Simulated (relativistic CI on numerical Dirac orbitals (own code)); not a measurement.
## U37+: computed level list

These numbers are calculated, not measured: Dirac-Coulomb-Breit CI, orbitals from a KLI potential per configuration, model QED, unscaled Slater integrals (own radial code, finite nucleus).

Configurations in the expansion (outside the closed core [Ar] 3d10): 4s²4p⁶4d¹⁰4f⁹, 4s²4p⁶4d⁹4f¹⁰, 4s²4p⁶4d¹⁰4f⁸5s, 4s²4p⁶4d⁸4f¹¹, 4s²4p⁶4d¹⁰4f⁷5s², 4s²4p⁶4d¹⁰4f⁸5p, 4s²4p⁵4d¹⁰4f¹⁰, 4s²4p⁶4d¹⁰4f⁸5d, 4s4p⁶4d¹⁰4f¹⁰, 4p⁶4d¹⁰4f¹¹, 4s4p⁵4d¹⁰4f¹¹. Levels of other configurations are missing.

| No. | Configuration | Term | J | E (cm⁻¹) | % | Next component (%) | jj configuration (%) |
| --- | --- | --- | --- | --- | --- | --- | --- |
| 41 | 4s²4p⁶4d¹⁰4f⁹ | ⁴K° | 17/2 | 219004 | 41 | 36 ⁴M° | 4f5/2^4 4f7/2^5 (97) |
| 42 | 4s²4p⁶4d¹⁰4f⁹ | ²I° | 13/2 | 220054 | 33 | 19 ⁴I° | 4f5/2^5 4f7/2^4 (58) |
| 43 | 4s²4p⁶4d¹⁰4f⁹ | ⁴M° | 19/2 | 221640 | 70 | 14 ⁴L° | 4f5/2^4 4f7/2^5 (96) |
| 44 | 4s²4p⁶4d¹⁰4f⁹ | ⁶P° | 5/2 | 223954 | 28 | 27 ⁶H° | 4f5/2^4 4f7/2^5 (66) |
| 45 | 4s²4p⁶4d¹⁰4f⁹ | ⁴P° | 1/2 | 225725 | 67 | 26 ⁶F° | 4f5/2^4 4f7/2^5 (88) |
| 46 | 4s²4p⁶4d¹⁰4f⁹ | ⁶P° | 7/2 | 226347 | 25 | 24 ⁴F° | 4f5/2^4 4f7/2^5 (64) |
| 47 | 4s²4p⁶4d¹⁰4f⁹ | ⁴K° | 15/2 | 227694 | 44 | 37 ²K° | 4f5/2^4 4f7/2^5 (50) |
| 48 | 4s²4p⁶4d¹⁰4f⁹ | ²H° | 9/2 | 228727 | 32 | 19 ⁴G° | 4f5/2^5 4f7/2^4 (70) |
| 49 | 4s²4p⁶4d¹⁰4f⁹ | ⁴G° | 11/2 | 238928 | 28 | 23 ²H° | 4f5/2^4 4f7/2^5 (61) |
| 50 | 4s²4p⁶4d¹⁰4f⁹ | ⁴F° | 7/2 | 239391 | 25 | 20 ⁴G° | 4f5/2^5 4f7/2^4 (51) |
| 51 | 4s²4p⁶4d¹⁰4f⁹ | ⁴I° | 13/2 | 240368 | 32 | 24 ⁴L° | 4f5/2^4 4f7/2^5 (88) |
| 52 | 4s²4p⁶4d¹⁰4f⁹ | ⁴P° | 5/2 | 241746 | 26 | 18 ²D° | 4f5/2^5 4f7/2^4 (61) |
| 53 | 4s²4p⁶4d¹⁰4f⁹ | ⁴P° | 3/2 | 242094 | 28 | 27 ⁶P° | 4f5/2^5 4f7/2^4 (49) |
| 54 | 4s²4p⁶4d¹⁰4f⁹ | ²O° | 21/2 | 244079 | 39 | 31 ⁴M° | 4f5/2^4 4f7/2^5 (92) |
| 55 | 4s²4p⁶4d¹⁰4f⁹ | ²M° | 19/2 | 245143 | 41 | 30 ²N° | 4f5/2^4 4f7/2^5 (97) |
| 56 | 4s²4p⁶4d¹⁰4f⁹ | ⁴I° | 15/2 | 246713 | 39 | 21 ⁴L° | 4f5/2^4 4f7/2^5 (67) |
| 57 | 4s²4p⁶4d¹⁰4f⁹ | ⁴F° | 9/2 | 249095 | 30 | 25 ²G° | 4f5/2^4 4f7/2^5 (79) |
| 58 | 4s²4p⁶4d¹⁰4f⁹ | ⁴F° | 3/2 | 250779 | 23 | 23 ²D° | 4f5/2^4 4f7/2^5 (52) |
| 59 | 4s²4p⁶4d¹⁰4f⁹ | ⁴K° | 11/2 | 250961 | 28 | 20 ²H° | 4f5/2^4 4f7/2^5 (56) |
| 60 | 4s²4p⁶4d¹⁰4f⁹ | ⁴F° | 7/2 | 251715 | 43 | 31 ⁴H° | 4f5/2^4 4f7/2^5 (85) |
| 61 | 4s²4p⁶4d¹⁰4f⁹ | ⁴F° | 5/2 | 252429 | 26 | 25 ⁴G° | 4f5/2^4 4f7/2^5 (55) |
| 62 | 4s²4p⁶4d¹⁰4f⁹ | ⁴F° | 5/2 | 255773 | 33 | 28 ⁴G° | 4f5/2^4 4f7/2^5 (65) |
| 63 | 4s²4p⁶4d¹⁰4f⁹ | ⁴G° | 9/2 | 256186 | 41 | 20 ⁴I° | 4f5/2^4 4f7/2^5 (80) |
| 64 | 4s²4p⁶4d¹⁰4f⁹ | ⁴I° | 11/2 | 259044 | 32 | 19 ⁴K° | 4f5/2^4 4f7/2^5 (74) |
| 65 | 4s²4p⁶4d¹⁰4f⁹ | ²L° | 17/2 | 263418 | 52 | 31 ²M° | 4f5/2^4 4f7/2^5 (86) |
| 66 | 4s²4p⁶4d¹⁰4f⁹ | ⁴K° | 15/2 | 263635 | 33 | 18 ⁴L° | 4f5/2^4 4f7/2^5 (78) |
| 67 | 4s²4p⁶4d¹⁰4f⁹ | ²H° | 11/2 | 264900 | 34 | 26 ⁴G° | 4f5/2^4 4f7/2^5 (67) |
| 68 | 4s²4p⁶4d¹⁰4f⁹ | ²D° | 3/2 | 265160 | 27 | 26 ²P° | 4f5/2^5 4f7/2^4 (68) |
| 69 | 4s²4p⁶4d¹⁰4f⁹ | ⁴H° | 13/2 | 267970 | 33 | 30 ⁴I° | 4f5/2^5 4f7/2^4 (58) |
| 70 | 4s²4p⁶4d¹⁰4f⁹ | ²O° | 23/2 | 271269 | 100 |  | 4f5/2^4 4f7/2^5 (100) |
| 71 | 4s²4p⁶4d¹⁰4f⁹ | ²P° | 1/2 | 277481 | 52 | 40 ⁴D° | 4f5/2^5 4f7/2^4 (72) |
| 72 | 4s²4p⁶4d¹⁰4f⁹ | ⁴I° | 11/2 | 278555 | 36 | 22 ⁴H° | 4f5/2^4 4f7/2^5 (88) |
| 73 | 4s²4p⁶4d¹⁰4f⁹ | ⁴H° | 9/2 | 279593 | 31 | 25 ²H° | 4f5/2^4 4f7/2^5 (72) |
| 74 | 4s²4p⁶4d¹⁰4f⁹ | ²G° | 7/2 | 280892 | 38 | 27 ⁴H° | 4f5/2^4 4f7/2^5 (53) |
| 75 | 4s²4p⁶4d¹⁰4f⁹ | ²L° | 15/2 | 281675 | 21 | 21 ⁴I° | 4f5/2^4 4f7/2^5 (79) |
| 76 | 4s²4p⁶4d¹⁰4f⁹ | ²F° | 5/2 | 284992 | 31 | 22 ⁴F° | 4f5/2^4 4f7/2^5 (84) |
| 77 | 4s²4p⁶4d¹⁰4f⁹ | ²F° | 7/2 | 287142 | 48 | 22 ⁴F° | 4f5/2^4 4f7/2^5 (78) |
| 78 | 4s²4p⁶4d¹⁰4f⁹ | ⁴G° | 9/2 | 287344 | 35 | 18 ⁶H° | 4f5/2^3 4f7/2^6 (57) |
| 79 | 4s²4p⁶4d¹⁰4f⁹ | ²I° | 13/2 | 290160 | 42 | 19 ²K° | 4f5/2^4 4f7/2^5 (72) |
| 80 | 4s²4p⁶4d¹⁰4f⁹ | ²P° | 3/2 | 290875 | 40 | 31 ⁴F° | 4f5/2^4 4f7/2^5 (89) |
| 81 | 4s²4p⁶4d¹⁰4f⁹ | ²K° | 13/2 | 291075 | 30 | 25 ²I° | 4f5/2^4 4f7/2^5 (61) |
| 82 | 4s²4p⁶4d¹⁰4f⁹ | ⁴K° | 17/2 | 291730 | 49 | 24 ²L° | 4f5/2^4 4f7/2^5 (78) |
| 83 | 4s²4p⁶4d¹⁰4f⁹ | ⁴H° | 9/2 | 292810 | 35 | 18 ²H° | 4f5/2^4 4f7/2^5 (55) |
| 84 | 4s²4p⁶4d¹⁰4f⁹ | ⁴G° | 7/2 | 293261 | 31 | 29 ⁴D° | 4f5/2^4 4f7/2^5 (51) |
| 85 | 4s²4p⁶4d¹⁰4f⁹ | ²H° | 11/2 | 300810 | 30 | 27 ²I° | 4f5/2^4 4f7/2^5 (70) |
| 86 | 4s²4p⁶4d¹⁰4f⁹ | ⁶F° | 1/2 | 305600 | 33 | 27 ⁴D° | 4f5/2^3 4f7/2^6 (64) |
| 87 | 4s²4p⁶4d¹⁰4f⁹ | ⁴G° | 9/2 | 306800 | 27 | 21 ²G° | 4f5/2^4 4f7/2^5 (46) |
| 88 | 4s²4p⁶4d¹⁰4f⁹ | ⁴K° | 13/2 | 306822 | 40 | 32 ²K° | 4f5/2^4 4f7/2^5 (78) |
| 89 | 4s²4p⁶4d¹⁰4f⁹ | ⁴F° | 5/2 | 309342 | 39 | 21 ⁶F° | 4f5/2^3 4f7/2^6 (69) |
| 90 | 4s²4p⁶4d¹⁰4f⁹ | ²M° | 19/2 | 310897 | 46 | 44 ²N° | 4f5/2^4 4f7/2^5 (69) |
| 91 | 4s²4p⁶4d¹⁰4f⁹ | ⁴H° | 7/2 | 311563 | 29 | 18 ²G° | 4f5/2^4 4f7/2^5 (48) |
| 92 | 4s²4p⁶4d¹⁰4f⁹ | ⁴G° | 5/2 | 312682 | 32 | 18 ²F° | 4f5/2^4 4f7/2^5 (60) |
| 93 | 4s²4p⁶4d¹⁰4f⁹ | ⁴D° | 7/2 | 313982 | 26 | 20 ⁴H° | 4f5/2^4 4f7/2^5 (55) |
| 94 | 4s²4p⁶4d¹⁰4f⁹ | ⁴H° | 13/2 | 315722 | 36 | 28 ²I° | 4f5/2^4 4f7/2^5 (79) |
| 95 | 4s²4p⁶4d¹⁰4f⁹ | ⁴D° | 3/2 | 316561 | 35 | 25 ⁴F° | 4f5/2^3 4f7/2^6 (65) |
| 96 | 4s²4p⁶4d¹⁰4f⁹ | ²M° | 17/2 | 317617 | 46 | 34 ²L° | 4f5/2^4 4f7/2^5 (57) |
| 97 | 4s²4p⁶4d¹⁰4f⁹ | ²H° | 11/2 | 318517 | 40 | 31 ²I° | 4f5/2^4 4f7/2^5 (80) |
| 98 | 4s²4p⁶4d¹⁰4f⁹ | ⁶P° | 5/2 | 320829 | 27 | 20 ⁶H° | 4f5/2^3 4f7/2^6 (75) |
| 99 | 4s²4p⁶4d¹⁰4f⁹ | ⁴M° | 15/2 | 324289 | 26 | 25 ⁴I° | 4f5/2^3 4f7/2^6 (80) |
| 100 | 4s²4p⁶4d¹⁰4f⁹ | ²H° | 9/2 | 325958 | 44 | 17 ²G° | 4f5/2^4 4f7/2^5 (59) |
| 101 | 4s²4p⁶4d¹⁰4f⁹ | ²F° | 5/2 | 329448 | 41 | 31 ²D° | 4f5/2^4 4f7/2^5 (72) |
| 102 | 4s²4p⁶4d¹⁰4f⁹ | ²G° | 7/2 | 330562 | 30 | 25 ²F° | 4f5/2^4 4f7/2^5 (62) |
| 103 | 4s²4p⁶4d¹⁰4f⁹ | ⁴P° | 1/2 | 330721 | 62 | 30 ⁴D° | 4f5/2^4 4f7/2^5 (94) |
| 104 | 4s²4p⁶4d¹⁰4f⁹ | ⁴H° | 9/2 | 336928 | 46 | 20 ⁴I° | 4f5/2^4 4f7/2^5 (70) |
| 105 | 4s²4p⁶4d¹⁰4f⁹ | ²H° | 11/2 | 337572 | 25 | 18 ⁴G° | 4f5/2^3 4f7/2^6 (66) |
| 106 | 4s²4p⁶4d¹⁰4f⁹ | ²K° | 15/2 | 339644 | 51 | 22 ²L° | 4f5/2^4 4f7/2^5 (62) |
| 107 | 4s²4p⁶4d¹⁰4f⁹ | ²L° | 17/2 | 340437 | 30 | 20 ⁴M° | 4f5/2^3 4f7/2^6 (73) |
| 108 | 4s²4p⁶4d¹⁰4f⁹ | ⁴P° | 3/2 | 341869 | 33 | 20 ⁶P° | 4f5/2^3 4f7/2^6 (87) |
| 109 | 4s²4p⁶4d¹⁰4f⁹ | ²G° | 7/2 | 344331 | 31 | 27 ⁴G° | 4f5/2^3 4f7/2^6 (69) |
| 110 | 4s²4p⁶4d¹⁰4f⁹ | ⁴D° | 3/2 | 347136 | 42 | 21 ⁴S° | 4f5/2^4 4f7/2^5 (80) |

Energies count from the lowest computed level; ° marks odd parity. Filled j subshells are mostly left out of the jj labels.

The mean weight of the leading LS term, summed over parents, in these 70 levels is 37 %, and that of the leading jj configuration (from the same eigenvectors) 71 %, so the LS labels are nominal.

At this charge energies of transitions that change n are usually good to better than 1 %, and those within a shell (Δn = 0) to a few per cent. Terms inside the open d or f shell come out too wide with unscaled integrals, by 10 to 20 % near the neutral atom and by less at high charge.

LS names give the leading component of a level, which can be under half, so a name can repeat, a term be missing and a line seem to break the LS rules.

Cost: the run behind this needed 8.6 s on one thread (processor not recorded).
